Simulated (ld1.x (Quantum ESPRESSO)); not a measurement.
**Scattering properties, TM potential for Np**

ld1.x (Quantum ESPRESSO) 7.5 input, shortened:

```
&input
   title='Np', zed=93., rel=1, dft='PBESOL', iswitch=3,
   config='[Rn] 5f4 6d1 7s1 7p0'
 /
 &inputp
   pseudotype=2, tm=.true., lloc=0,
   nlcc=.true., new_core_ps=.true., rcore=0.85
 /
4
6P  2  1   6.00   0.00  2.55  2.55  0.0
6D  3  2   1.00   0.00  2.25  2.25  0.0
5F  4  3   4.00   0.00  1.60  1.60  0.0
6S  1  0   2.00   0.00  2.45  2.45  0.0
 &test
   configts(1)='5f4 6s2 6p6 6d1 7s1 7p0'
 /
```

Occupied shells without a wave of their own: 7s. They enter only through the test configuration that unscreens the potential, and ld1.x also counts them in the model core charge.

The phase is arctan(r·u′/u) with u = r·R(r), unwrapped; energies in Ry, scanned from -6 to 5 Ry. A pole is an energy at which the radial function vanishes at the test radius. The pseudo phase is shifted by a multiple of π to meet the all-electron one at the reference energy, and phase errors are pseudo minus all-electron; the curves can meet again beyond the range given. Levels narrower than the energy grid can be missing from the lists of poles.

Q: For each channel, where are the poles, and over which energies does the pseudopotential scatter like the atom?

A:

| channel | radius (bohr) | reference energy (Ry) | poles, all-electron | poles, pseudo | unbroken range about the reference energy with phases within 0.05 rad | phase error 1 Ry above the reference energy (rad) |
| --- | --- | --- | --- | --- | --- | --- |
| s | 2.75 | -4.13 | -4.01, 3.22 | -4.30, 0.54 | not even at the reference energy | -0.042 |
| p | 2.75 | -2.22 | -1.79 | -2.08, 3.29 | not even at the reference energy | -0.058 |
| d | 2.75 | -0.58 | 0.89 | 0.55 | not even at the reference energy | -0.069 |
| f | 2.75 | -0.77 | -0.61, 4.46 | -0.90, 3.86 | not even at the reference energy | -0.134 |

An occupied level of the Bessel-basis test differs from the generator's by 0.61 Ry, so cutoffs and ghosts were not judged. The potential misses its own reference levels by up to 4.3 eV, so it is not fit for use. ld1.x takes every shell without a wave as core, so the model core holds the 7s electrons as well and exchange and correlation see them twice. This cancels in the reference configuration, but the file is broken for other ones, and its errors say nothing about a proper core correction.

Phases in the s channel:

| E (Ry) | all-electron | pseudo |
| --- | --- | --- |
| -6.00 | 1.383 | 1.373 |
| -5.48 | 1.363 | 1.345 |
| -4.96 | 1.324 | 1.273 |
| -4.44 | 1.142 | -1.245 |
| -3.92 | -1.631 | -1.718 |
| -3.40 | -1.744 | -1.784 |
| -2.88 | -1.793 | -1.842 |
| -2.36 | -1.842 | -1.926 |
| -1.84 | -1.907 | -2.099 |
| -1.32 | -2.012 | -2.700 |
| -0.80 | -2.229 | -4.084 |
| -0.28 | -2.812 | -4.515 |
| 0.24 | -3.826 | -4.661 |
| 0.76 | -4.305 | -4.744 |
| 1.28 | -4.491 | -4.809 |
| 1.80 | -4.586 | -4.877 |
| 2.32 | -4.645 | -4.973 |
| 2.84 | -4.687 | -5.162 |
| 3.36 | -4.721 | -5.781 |
| 3.88 | -4.751 | -7.081 |
| 4.40 | -4.779 | -7.515 |
| 4.92 | -4.810 | -7.662 |

The calculation behind this needed 6.4 s on one thread (processor not recorded).
